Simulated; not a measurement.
```yaml
crystal:
  periodic: [false, false, false]
  atoms:
    - {symbol: Mo, position_ang: [0.021757, -0.104628, -0.319308]}
    - {symbol: C, position_ang: [-0.050441, -0.136191, 1.870320]}
    - {symbol: N, position_ang: [0.035603, 0.045523, 2.973077]}
    - {symbol: H, position_ang: [-0.132056, -0.152327, 3.992853]}
    - {symbol: C, position_ang: [-0.038177, 0.013215, -2.433614]}
    - {symbol: O, position_ang: [0.068983, -0.041951, -3.404398]}
    - {symbol: C, position_ang: [1.992054, 0.055463, -0.304421]}
    - {symbol: O, position_ang: [3.127552, 0.090952, -0.266754]}
    - {symbol: C, position_ang: [-2.135860, 0.085484, -0.281266]}
    - {symbol: O, position_ang: [-3.120955, -0.116666, -0.228935]}
    - {symbol: C, position_ang: [-0.015194, 2.166394, -0.368267]}
    - {symbol: O, position_ang: [0.040241, 3.181201, -0.371400]}
    - {symbol: C, position_ang: [0.034080, -2.084317, -0.207696]}
    - {symbol: O, position_ang: [-0.051657, -3.200759, -0.296915]}
basis:
  gaussian: {orbitals: def2-SVPD, nuclear_model: gaussian}
magnetization: {spin_polarized: false, initial_magnetization: 2}
hamiltonian: {xc: {name: wPBEh}}
output: {forces: true}
```

```sh
$ dft run in.yaml --threads 2 --pin off --events-out ev --progress --plain --max-ram 32768MiB --backend cuda --devices 0, --max-vram 18GiB
```

It prints (some lines left out):

```
Functional definition: wPBEh
2520 factors; their error is unknown
229 factors; integrals over basis functions are off by at most 6.7e-7 eV
mean field evaluation 1: about -19768.7532 eV, gradient 8.0e1 eV
mean field evaluation 2: about -19750.2161 eV, gradient 1.2e2 eV
mean field evaluation 4: about -19779.5959 eV, gradient 2.1e1 eV
mean field evaluation 8: about -19780.7469 eV, gradient 8.7e-1 eV
mean field evaluation 16: about -19768.7503 eV, gradient 8.0e1 eV
mean field evaluation 32: about -19780.8424 eV, gradient 4.5e-5 eV
mean field evaluation 64: about -19780.7768 eV, gradient 2.8e-1 eV
mean field evaluation 96: about -19780.8422 eV, gradient 6.7e-2 eV
mean field evaluation 128: about -19768.0428 eV, gradient 7.9e1 eV
mean field evaluation 160: about -19780.6656 eV, gradient 7.9e-1 eV
mean field -19780.84243472 eV, -726.9325515392 hartree, gradient 4.2e-7 eV, S^2 2.000000; 12 other end points of the search recorded, 0 dependent functions left out
reference -19780.84252800 eV, -726.9325549674 hartree; 50, 48 occupied and 247, 249 virtual orbitals, 2520 factors
Total energy: -19780.84252800 eV, -726.9325549674 hartree
Atom 0 at     0.021757    -0.104628    -0.319308 Å, force    -0.786595     1.350329     0.545980 eV/Å
Atom 1 at    -0.050441    -0.136191     1.870320 Å, force    -0.482627    -1.330821    -9.182841 eV/Å
Atom 2 at     0.035603     0.045523     2.973077 Å, force     0.241771     1.001479    10.258324 eV/Å
Atom 3 at    -0.132056    -0.152327     3.992853 Å, force     0.321728     0.309186    -1.906238 eV/Å
Atom 4 at    -0.038177     0.013215    -2.433614 Å, force    -3.123186     1.085048    35.193398 eV/Å
Atom 5 at     0.068983    -0.041951    -3.404398 Å, force     3.509549    -1.565048   -35.148605 eV/Å
Atom 6 at     1.992054     0.055463    -0.304421 Å, force    -1.551235     0.051636     0.386619 eV/Å
Atom 7 at     3.127552     0.090952    -0.266754 Å, force     3.024579    -0.057618    -0.124044 eV/Å
Atom 8 at    -2.135860     0.085484    -0.281266 Å, force    25.413747     5.020022    -0.641247 eV/Å
Atom 9 at    -3.120955    -0.116666    -0.228935 Å, force   -26.269798    -5.261259     1.102601 eV/Å
Atom 10 at    -0.015194     2.166394    -0.368267 Å, force    -1.495102   -22.836241    -0.093760 eV/Å
Atom 11 at     0.040241     3.181201    -0.371400 Å, force     1.423829    22.611391     0.015488 eV/Å
Atom 12 at     0.034080    -2.084317    -0.207696 Å, force    -0.218129     3.279752    -0.603285 eV/Å
Atom 13 at    -0.051657    -3.200759    -0.296915 Å, force    -0.008530    -3.657856     0.197609 eV/Å
Dipole moment:    -0.485962     0.445166     0.460027 e Å
```

Hardware: 2 threads of AMD EPYC 7R13 on a shared host and a share (18 GiB) of an NVIDIA H100 80GB HBM3. Wall time 60 s, peak host memory 1.1 GiB.

In the def2 sets Mo takes a core potential; there is no spin–orbit coupling.

With spin_polarized false and unpaired electrons the run is restricted open-shell.
